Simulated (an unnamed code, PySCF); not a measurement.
Species: C$_{3}$H$_{2}$O, net charge 0, singlet state. 
Structure (B3LYP-D3(BJ)/def2-TZVP (unnamed code) minimum search):
```xyz
6

C     -1.8242    -0.0073    -0.0665
C     -0.5456     0.3188    -0.0300
C      0.6946    -0.0373     0.0266
O      1.8528    -0.1694     0.0731
H     -2.6022     0.7497    -0.1187
H     -2.1688    -1.0398    -0.0467
```
Charge 0, spin multiplicity 1.

Wanted: vertical ionisation energy (to the doublet state of charge +1; each state is the SCF solution reached for its spin; the UHF <S^2> is 1.09 for the doublet (pure: 0.75); for the singlet the Hartree-Fock reference is unstable and T1 is 0.018), in eV. Correlated levels leave the core frozen unless marked. Open shells are spin-unrestricted. No spin-orbit coupling. Non-relativistic. 

```
level                program  vertical ionisation energy (eV)
-------------------  -------  -------------------------------
HF/aug-cc-pVDZ       unnamed                             7.89
SVWN5/def2-TZVPD     unnamed                             9.38
r2SCAN/def2-TZVPD    unnamed                             9.06
wB97M-V/def2-TZVPD   unnamed                             9.19
wB97X-V/def2-TZVPD   unnamed                             9.18
B2PLYP/def2-TZVPD    unnamed                             9.21
RI-MP2/aug-cc-pVTZ   unnamed                             9.86
SCS-MP2/aug-cc-pVDZ  unnamed                             9.71
CCSD(T)/aug-cc-pVDZ  unnamed                             9.13
```

For comparison, minus the highest occupied orbital energy (PySCF): 8.09 eV at M06-2X/def2-TZVPD, 6.98 eV at PW6B95/def2-TZVPD, 5.65 eV at PBE/def2-TZVPD.
